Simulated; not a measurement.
A set of 12 reactions (ligand exchange), with CCSD(T)/CBS values in kJ/mol:

```json
{"reaction": "`[CH3][InH][SH]` + H₂S → `[SH][InH][SH]` + CH₄", "ΔE": "-115.5"}
{"reaction": "`[NH2][Hf]([NH2])([Cl])[Cl]` + H–F → `[NH2][Hf]([F])([Cl])[Cl]` + NH₃", "ΔE": "-105.6"}
{"reaction": "`F[SiH2][SnH3]` + `O[SiH](O)F` → `O[SiH](F)O[SiH2]F` + `[SnH4]`", "ΔE": "-110.5"}
{"reaction": "`NBS` + CH₃OH → `COBS` + NH₃", "ΔE": "-15.2"}
{"reaction": "`FBCF` + `CC(=O)O` → `CC(=O)OBF` + `CF`", "ΔE": "-117.4"}
{"reaction": "`CB[SiH]([SiH3])Cl` + CH₃OH → `CO[SiH]([SiH3])Cl` + `BC`", "ΔE": "-109.4"}
{"reaction": "`NC[SiH](Cl)Cl` + `OC(F)(F)F` → `FC(F)(F)O[SiH](Cl)Cl` + CH₃NH₂", "ΔE": "-91.0"}
{"reaction": "`ClC[SiH](Cl)I` + CH₃OH → `CO[SiH](Cl)I` + `CCl`", "ΔE": "-105.8"}
{"reaction": "`NBO[SiH3]` + `NC(O)O` → `NC(O)O[SiH3]` + `NBO`", "ΔE": "6.6"}
{"reaction": "`OCN[SiH2]O` + H₂S → `OCN[SiH2]S` + H₂O", "ΔE": "35.2"}
{"reaction": "`O[SiH](O)[CH2][GeH3]` + `CO[SiH](O)F` → `CO[SiH](F)[O][GeH3]` + `C[SiH](O)O`", "ΔE": "-45.2"}
{"reaction": "`CS[SiH]1CC1` + HCl → `Cl[SiH]1CC1` + CH₃SH", "ΔE": "-32.5"}
```

Isolated molecules relaxed with PBE0-D4/def2-TZVP; ΔE leaves out vibrations. CCSD(T)/CBS adds triple-zeta CCSD(T) − MP2 to the extrapolated MP2 energy (def2 sets, frozen cores). This one scheme is used for every species. Functionals use def2-TZVPP. Elements past krypton have def2 core potentials. For Ge, Hf, I, In, Sn outer-core shells are correlated without core-valence functions, which leaves a few kJ/mol of doubt a bond. Scalar relativity is left out up to krypton. Each species was taken in one conformer, which may not be the lowest.

(1) Give the mean, mean absolute and largest difference (level minus CCSD(T)/CBS, kJ/mol) for: PBE-D4, r2SCAN-D4, PBE0-D4, ωB97X-V, ωB97M-V, B2PLYP, r2SCAN, PBE0, HF/def2-TZVPP, MP2/def2-TZVPP, HF/def2-QZVPP, MP2/def2-QZVPP, SCS-MP2/def2-QZVPP, CCSD/CBS(def2). (An estimate is asked.)

The largest T1 diagnostic in the set is 0.015, for `CC(=O)OBF` (customary mark 0.02).

CCSD(T)/CBS is a level of theory with its own doubt, and the functionals carry their triple-zeta basis error, so these figures describe this set and don't rank the functionals.

Results:

(1) The program gave:
| level | mean | mean absolute | largest |
| --- | --- | --- | --- |
| PBE-D4 | 5.8 | 9.6 | 21.6 |
| r2SCAN-D4 | -1.2 | 3.6 | -13.7 |
| PBE0-D4 | 3.6 | 6.5 | 15.3 |
| ωB97X-V | -1.5 | 3.6 | -13.2 |
| ωB97M-V | -1.2 | 3.3 | -10.1 |
| B2PLYP | -3.2 | 4.8 | -11.0 |
| r2SCAN | -1.2 | 4.0 | -14.9 |
| PBE0 | 3.4 | 6.3 | 14.4 |
| HF/def2-TZVPP | -11.8 | 16.1 | -28.0 |
| MP2/def2-TZVPP | -1.3 | 2.4 | -7.7 |
| HF/def2-QZVPP | -12.7 | 17.1 | -30.4 |
| MP2/def2-QZVPP | -1.3 | 1.9 | -7.9 |
| SCS-MP2/def2-QZVPP | -3.4 | 4.3 | -11.1 |
| CCSD/CBS(def2) | -1.0 | 1.9 | -3.6 |

Wall times of runs on species here (2 to 13 atoms): PBE-D4/def2-TZVPP single point (44 runs), 0.2 to 4.8 s each on 2 to 4 threads, plus one NVIDIA H100 GPU for 3 of the runs; wB97X-V/def2-TZVPP single point (44 runs), 0.4 to 16 s each on 2 to 4 threads, plus one NVIDIA H100 GPU for 3 of the runs; MP2/def2-QZVPP single point (29 runs), 3.6 to 37 s each on 2 to 4 threads, plus one NVIDIA H100 GPU for 3 of the runs; PBE0-D4/def2-TZVP vibrational analysis (37 runs), 0.8 s to 4.9 min each on 2 to 4 threads, plus one NVIDIA H100 GPU for one of the runs. They ran on various AMD EPYC, Arm Neoverse and Intel Xeon processors (where recorded). Some hosts and some GPUs were shared, so the times are rough. The program was a development build.
